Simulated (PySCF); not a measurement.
# Si3GeH10O3

The system: Si3GeH10O3, a molecule drawn as a unit of a network glass or zeolite (built as: Si Si Si Ge, H ends, O bridges); neutral, singlet. The structure, one conformer, was relaxed in the gas phase by PBE0-D3(BJ)/def2-SVP. No frequency run checks that it is a minimum.

SMILES: [SiH3]O[SiH2]O[SiH2][O][GeH3]

| atom | x (Å) | y (Å) | z (Å) |
| --- | --- | --- | --- |
| Ge1 | 1.643 | 1.651 | -0.833 |
| O2 | 1.191 | -0.076 | -0.914 |
| Si3 | 1.436 | -1.387 | 0.060 |
| O4 | 0.514 | -1.250 | 1.430 |
| Si5 | -0.907 | -0.586 | 1.953 |
| O6 | -1.821 | -0.095 | 0.675 |
| Si7 | -2.152 | 0.089 | -0.938 |
| H8 | 0.733 | 2.330 | 0.204 |
| H9 | 3.122 | 1.737 | -0.413 |
| H10 | 1.418 | 2.209 | -2.243 |
| H11 | 2.861 | -1.469 | 0.490 |
| H12 | 1.021 | -2.592 | -0.704 |
| H13 | -1.653 | -1.616 | 2.722 |
| H14 | -0.601 | 0.601 | 2.796 |
| H15 | -1.513 | 1.333 | -1.460 |
| H16 | -3.631 | 0.212 | -1.091 |
| H17 | -1.670 | -1.090 | -1.715 |

Shieldings: GIAO PBE0/pcSseg-1. Shifts are against computed references at the same level: H TMS (σ 31.27 ppm), Si TMS (σ 352.0 ppm). Core levels by delta-SCF with SCAN, pcX-2 on the ionised atom and pcseg-1 elsewhere, spin-free X2C (2p3/2 is the spin-free 2p value less a third of a first-order spin-orbit splitting); from the vacuum level, for chosen atoms.

(1) Give the shieldings and core levels atom by atom.

(2) By CAM-B3LYP/def2-SVPD (TDDFT singlets, Tamm-Dancoff triplets, ionisation by delta-SCF), where does absorption start, and what does vertical ionisation take?

## Answers

(1) 
| atoms | bonded to | σ (ppm) | δ (ppm) | core level (eV) |
| --- | --- | --- | --- | --- |
| Ge1 | 1 O + 3 H | 1411.6 | - | - |
| O2 | 1 Ge + 1 Si | 291.0 | - | 1s 537.46 |
| Si3 | 2 O + 2 H | 384.7 | -32.7 | 2p3/2 107.73 |
| O4 | 2 Si | 234.4 | - | 1s 537.79 |
| Si5 | 2 O + 2 H | 392.4 | -40.4 | - |
| O6 | 2 Si | 295.7 | - | 1s 537.86 |
| Si7 | 1 O + 3 H | 390.8 | -38.8 | 2p3/2 107.50 |
| H8 H9 H10 | 1 Ge | 25.96 | 5.30 | - |
| H11 | 1 Si | 26.27 | 5.00 | - |
| H12 | 1 Si | 26.16 | 5.10 | - |
| H13 | 1 Si | 26.27 | 5.00 | - |
| H14 | 1 Si | 26.22 | 5.04 | - |
| H15 H16 H17 | 1 Si | 26.17 | 5.10 | - |

Values are those of this one static structure, with the three H of a rotating XH3 group averaged; atoms that internal rotation interchanges would show their mean in an NMR spectrum.

(2) The lowest singlet lies at 7.37 eV (f 0.004), the strongest of the first 6 at 7.71 eV (f 0.017), the lowest triplet at 6.98 eV; vertical ionisation takes 10.45 eV.

Shieldings and excitations lack spin-orbit coupling, which matters at and next to atoms heavier than Zn.

Time and hardware: 3 timed runs behind this (inputs of 17 atoms) took 43 s to 9.1 min of wall time each, on one thread of Arm Neoverse V2. Among them: PBE0/pcSseg-1 NMR shielding, 43 s; TDDFT CAM-B3LYP/def2-SVPD, 9.1 min. Each time covers all that its run computed. The hosts were shared with other jobs.
